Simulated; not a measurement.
The gradient vanishes at this geometry of stibine (point group C3v).

```xyz
4

Sb     0.0140    -0.0041     0.7126
H     -0.9120    -1.0800    -0.2259
H     -0.4872     1.3279    -0.2205
H      1.3853    -0.2438    -0.2661
```
Charge 0, spin multiplicity 1.

Task: A frequency calculation with CAM-B3LYP/def2-TZVP with def2 ECPs, unrestricted follows. What does it show?

Result: Minimum. Modes (cm⁻¹): 823, 864, 864, 1997, 2000, 2000. No other multiplicity that converged ends lower. At this point <S²> = 0.00. Spin–orbit coupling is left out, which matters for heavy atoms.
